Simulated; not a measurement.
Cost against result

Saddle point of C2H8AlN, closed shell (CH₅Al ([CH3][AlH2]) + CH₃N ([CH2][NH]) → C₂H₈AlN ([CH3][CH2][NH][AlH2]); bonds formed: C2–C6; dative contacts that become bonds: Al1–N5; bonds broken: Al1–C2), PBE0-D4/def2-TZVP structure:

```xyz
12
angstrom
Al 0.1640 -1.0765 0.6717
C 1.0901 0.6442 -0.2175
H 0.6239 -2.3624 -0.1335
H 0.3867 -0.8085 2.2197
N -1.6225 -0.4882 0.2404
C -0.9980 0.2830 -0.6577
H 1.1893 0.9609 -1.2538
H 1.0496 1.5131 0.4389
H 2.0229 0.1011 0.0068
H -2.0126 0.0635 0.9982
H -0.7429 -0.1888 -1.6038
H -1.1504 1.3587 -0.7095
```

Barriers are electronic and count from the start structure reached by relaxing down the imaginary mode.

Basis: as named in each row; cores frozen in the correlated methods. B3LYP uses VWN-RPA correlation. Extrapolation: Hartree–Fock as exp(−7.88 √X), correlation as X^−2.97.

Times are rough, for one single point on 4 threads of a shared host (Arm Neoverse V2).

The estimate by CCSD(T) at an estimated basis limit (MP2 extrapolated from triple and quadruple zeta, plus CCSD(T) − MP2 in triple zeta) is 29.15 kcal/mol.

```json
{"method": "HF", "basis": "STO-3G", "time (s)": "under 1", "barrier (kcal/mol)": "50.60", "method less estimate": "21.46"}
{"method": "PBE-D4", "basis": "STO-3G", "time (s)": "under 1", "barrier (kcal/mol)": "25.95", "method less estimate": "-3.20"}
{"method": "SPW92", "basis": "def2-SVP", "time (s)": "under 1", "barrier (kcal/mol)": "20.59", "method less estimate": "-8.56"}
{"method": "B3LYP-D4", "basis": "6-31G", "time (s)": "under 1", "barrier (kcal/mol)": "38.97", "method less estimate": "9.82"}
{"method": "PBE-D4", "basis": "def2-SVP", "time (s)": "under 1", "barrier (kcal/mol)": "24.35", "method less estimate": "-4.79"}
{"method": "PBE0-D4", "basis": "def2-SVP", "time (s)": "under 1", "barrier (kcal/mol)": "27.08", "method less estimate": "-2.07"}
{"method": "SPW92", "basis": "def2-TZVPP", "time (s)": "1", "barrier (kcal/mol)": "18.83", "method less estimate": "-10.32"}
{"method": "PBE-D4", "basis": "def2-TZVPP", "time (s)": "2", "barrier (kcal/mol)": "22.41", "method less estimate": "-6.74"}
{"method": "BLYP-D4", "basis": "def2-TZVPP", "time (s)": "2", "barrier (kcal/mol)": "26.60", "method less estimate": "-2.54"}
{"method": "BHLYP-D4", "basis": "def2-TZVPP", "time (s)": "2", "barrier (kcal/mol)": "31.62", "method less estimate": "2.48"}
{"method": "B3LYP-D4", "basis": "def2-TZVPP", "time (s)": "2", "barrier (kcal/mol)": "28.33", "method less estimate": "-0.81"}
{"method": "PBE0-D4", "basis": "def2-TZVPP", "time (s)": "2", "barrier (kcal/mol)": "24.77", "method less estimate": "-4.38"}
{"method": "CAM-B3LYP-D4", "basis": "def2-TZVPP", "time (s)": "2", "barrier (kcal/mol)": "29.97", "method less estimate": "0.82"}
{"method": "CCSD(T)", "basis": "def2-SVP", "time (s)": "2", "barrier (kcal/mol)": "34.79", "method less estimate": "5.64"}
{"method": "wB97M-V", "basis": "def2-SVP", "time (s)": "3", "barrier (kcal/mol)": "30.17", "method less estimate": "1.03"}
{"method": "r2SCAN-D4", "basis": "def2-TZVPP", "time (s)": "3", "barrier (kcal/mol)": "23.18", "method less estimate": "-5.97"}
{"method": "r2SCAN0-D4", "basis": "def2-TZVPP", "time (s)": "3", "barrier (kcal/mol)": "25.21", "method less estimate": "-3.94"}
{"method": "B2PLYP", "basis": "def2-TZVPP", "time (s)": "4", "barrier (kcal/mol)": "28.84", "method less estimate": "-0.31"}
{"method": "RPA on PBE", "basis": "def2-TZVPP", "time (s)": "4", "barrier (kcal/mol)": "27.45", "method less estimate": "-1.69"}
{"method": "PBE-QIDH", "basis": "def2-TZVPP", "time (s)": "4", "barrier (kcal/mol)": "26.67", "method less estimate": "-2.47"}
{"method": "wB97X-V", "basis": "def2-TZVPP", "time (s)": "6", "barrier (kcal/mol)": "28.65", "method less estimate": "-0.50"}
{"method": "wB97M-V", "basis": "def2-TZVPP", "time (s)": "6", "barrier (kcal/mol)": "28.10", "method less estimate": "-1.05"}
{"method": "B97M-V", "basis": "def2-TZVPP", "time (s)": "8", "barrier (kcal/mol)": "27.37", "method less estimate": "-1.78"}
{"method": "MP2", "basis": "def2-QZVPP", "time (s)": "16", "barrier (kcal/mol)": "27.74", "method less estimate": "-1.40"}
{"method": "CCSD(T)", "basis": "def2-TZVPP", "time (s)": "69", "barrier (kcal/mol)": "29.74", "method less estimate": "0.59"}
```

All methods are single points on the PBE0-D4 structures.

T1 diagnostic: at most 0.016.

Labels in which every atom is bracketed show which atoms are joined, not bond orders.
